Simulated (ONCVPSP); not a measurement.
**Before and after: ONCV potential for einsteinium**

* Element: einsteinium (Es)
* Generator: ONCVPSP 4.0.1
* Type: optimised norm-conserving Vanderbilt (ONCV)
* Functional: PBE
* Relativity: scalar-relativistic
* Frozen core: [Xe] 4f14 5d10
* Valence charge: 21
* Reference configuration: 5f10 6s2 6p6 6d1 7s2
* Partial waves: 6s+7s: rc 2.00 bohr, ncon 3, nbas 6, qcut 5.1 1/bohr, 2 projectors; 6p: rc 2.55 bohr, ncon 4, nbas 9, qcut 5.1 1/bohr, 2 projectors, debl 0.9 Ha; 6d: rc 4.00 bohr, ncon 5, nbas 10, qcut 4.8 1/bohr, 3 projectors, debl 3.4 Ha; 5f: rc 1.40 bohr, ncon 4, nbas 8, qcut 14.5 1/bohr, 2 projectors, debl 3.8 Ha
* Local potential: polynomial inside 0.85 bohr (lpopt 3, dvloc0 0 Ha)
* Core correction: polynomial model core, fcfact 0.35

In the p channel the program set the typed energies aside and used -1.016, 0.250 Ha.

Change: all radii but the core radius scaled by about 0.87 (s 1.74, p 2.24, d 3.50, f 1.22 bohr); local potential polynomial inside 0.74 bohr (lpopt 3, dvloc0 0 Ha).

Cutoffs: the cutoffs (Ha) at which the residual kinetic energy of the hardest occupied pseudo-wave falls to 1 and 0.1 mHa per electron; they do not see the model core or the augmentation charge, which bear on the density cutoff. Errors are all-electron minus pseudo energies relative to the spin-unpolarised reference configuration.

Q: Predict the effect on cutoff, ghosts and configuration errors.

A: The potential gets harder (70 Ha and 80 Ha → 77 Ha and 87 Ha); both files keep a bound ghost (p, s); the lowest positive-energy flag moves from d at 86.3 eV to d at 28.1 eV; the number of tests with a reliable result goes from 3 to 4; of the 3 tests that both files solve, the error grows in 0 and shrinks in 3 by more than 15 % and 0.3 meV (median size 62.6 → 39.7 meV). A smaller radius makes the pseudo-wave follow the all-electron one further in, where it bends more sharply, so more plane waves are needed. Less of the atom is replaced, so other configurations are described better.

| quantity | base | changed |
| --- | --- | --- |
| cutoff, loose | 70 Ha | 77 Ha |
| cutoff, tight | 80 Ha | 87 Ha |
| loose cutoff by channel | s 10 Ha, p 6.6 Ha, d 5.8 Ha, f 70 Ha | s 12 Ha, p 6.1 Ha, d 6.3 Ha, f 77 Ha |
| bound ghosts | s, p | s, p |
| GHOST(+) flags under 300 eV | d at 86.3 eV | d at 28.1 eV, s at 133.9 eV |
| tests with a reliable result | 3 of 4 | 4 of 4 |
| error for 5f11 6s2 6p6 6d0 7s2, meV [ΔE -5.68 eV] | -65 | -38 |
| error for 5f11 6s2 6p6 6d0 7s1, meV [ΔE 0.98 eV] | -63 | -40 |
| error for 5f11 6s2 6p6 6d0 7s0, meV [ΔE 13.46 eV] | -57 | -42 |
| rms error of d²Exc/dni dnj with the model core, mHa | 1.31 | 1.01 |

 A true bound ghost makes a file unfit for plane-wave use even where its test errors are small: the radial tests pick states by their node count and pass the ghost by.

Of two timed runs behind this, the shorter took 7.7 s of wall time and the longer 8.5 s, on one thread (processor not recorded).
